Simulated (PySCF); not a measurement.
Dipole moment and polarisability of `C#CC[P](C)[GeH3]`

C4H9GeP.
Numbering: `[CH:1]#[C:2][CH2:3][P:4]([CH3:5])[GeH3:6]` (hydrogens: H7 on C1; H8, H9 on C3; H10, H11, H12 on C5; H13, H14, H15 on Ge6)

Cartesian coordinates in Å at the PBE0-D3(BJ)/def2-SVP level; atoms count from 1:
```
atom  x, y, z in Å
C1     1.943    0.942    1.235
C2     1.627    0.190    0.338
C3     1.187   -0.707   -0.711
P4    -0.660   -1.087   -0.747
C5    -0.917   -1.623    1.010
Ge6   -1.490    1.082   -0.613
H7     2.237    1.614    2.020
H8     1.702   -1.680   -0.629
H9     1.446   -0.302   -1.703
H10   -0.496   -0.918    1.742
H11   -0.448   -2.610    1.150
H12   -1.996   -1.737    1.194
H13   -1.266    1.725    0.769
H14   -3.004    1.023   -0.898
H15   -0.813    1.930   -1.706
```

Level: wB97X-D/def2-SVPD (PySCF), static field, nuclei fixed, core orbitals frozen in the response. The polarisability tensor in these axes (au):

```
x   107.31   0.18   7.84
y     0.18 110.95   3.92
z     7.84   3.92  99.79
```

Problem. What are the eigenvalues, a third of the trace, and Δα (Δα² = ½Σ(αi − αj)² over the three pairs)?

Solution. Principal values 94.23, 109.69 and 114.14 au; mean 106.02 au = 15.71 Å³ = 17.48 × 10⁻⁴⁰ C²·m²/J; Δα = 18.10 au (17 % of the mean).

Problem. What is the dipole moment, and where does it point?

Solution. (0.38, -0.19, 0.81) D, 0.91 D in size, pointing from the negative to the positive side. Measured along this direction, the outermost atoms are H14 and H15 at the negative end and H7 at the positive end.

Problem. Traceless (Buckingham) quadrupole moment about the centre of nuclear charge: eigenvalues?

Solution. -2.73, 0.71, 2.02 D·Å. The values depend on the origin, since the dipole doesn't vanish. The electronic extent ⟨r²⟩ about the same centre is 1175 bohr², a root-mean-square distance of 2.03 Å for the 80 electrons.

Problem. What molar refraction does this α imply?

Solution. Lorentz–Lorenz: R = (4π/3)N_A α = 2.5225 cm³/(mol·Å³) × 15.71 Å³ = 39.6 cm³/mol, in the limit of long wavelengths.

Problem. Rayleigh depolarisation ratio (linearly polarised light, static tensor)?

Solution. ρ = 3Δα²/(45ᾱ² + 4Δα²) = 982.9/(505785 + 1310.5) = 0.00194.

Isolated species at its PBE0-D3(BJ)/def2-SVP geometry (one conformer only). The calculation is non-relativistic, for germanium too.

These values come from a run that also computed excited states and ΔSCF ions. On one thread of an AMD EPYC 9R45 (shared host), this took 97 s wall and 0.97 GiB of memory at its peak.
